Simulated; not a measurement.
Question: All-electron atom: U56+ in [Ar] 3d10 4s2 4p5.75 5s0.25 (fractional occupations, a model configuration). Method: Dirac Kohn-Sham, SOGGA, spin-unpolarised, spherical densities, finite nucleus; open shells fill j = l - 1/2 first; Fermi nuclear charge, rms radius 5.8571 fm; computed with a radial shooting solver on a logarithmic mesh with Libxc functionals. Some entries of the table are withheld. Estimate them.

| orbital | occ. | eigenvalue (eV) | <r> (bohr) | <1/r> (bohr^-1) |
|---|---|---|---|---|
| 1s1/2 | 2 | -118768.3 | 0.01367 | 122.4 |
| 2s1/2 | 2 | -24741.07 | 0.05651 | 30.99 |
| 2p1/2 | 2 | -24001.56 | 0.04573 | 30.96 |
| 2p3/2 | 4 | -20169.93 | 0.05591 | 22.81 |
| 3s1/2 | 2 | -8466.715 | 0.1453 | (1) |
| 3p1/2 | 2 | -8136.355 | 0.1362 | 11.37 |
| 3p3/2 | 4 | -7222.663 | 0.1535 | 9.219 |
| 3d3/2 | 4 | -6708.004 | (2) | (3) |
| 3d5/2 | 6 | -6520.033 | (4) | (5) |
| 4s1/2 | 2 | -4030.535 | 0.2908 | 5.476 |
| 4p1/2 | 2 | -3883.357 | 0.2855 | (6) |
| 4p3/2 | 3.75 | -3575.236 | 0.3105 | (7) |
| 5s1/2 | 0.25 | -2346.418 | 0.4926 | 3.164 |

Answer: 
(1) 3s1/2 <1/r> (bohr^-1): 11.46
(2) 3d3/2 <r> (bohr): 0.1320
(3) 3d3/2 <1/r> (bohr^-1): 9.099
(4) 3d5/2 <r> (bohr): 0.1371
(5) 3d5/2 <1/r> (bohr^-1): 8.665
(6) 4p1/2 <1/r> (bohr^-1): 5.400
(7) 4p3/2 <1/r> (bohr^-1): 4.654

The run behind this took 0.11 s of wall time on one thread (processor not recorded).
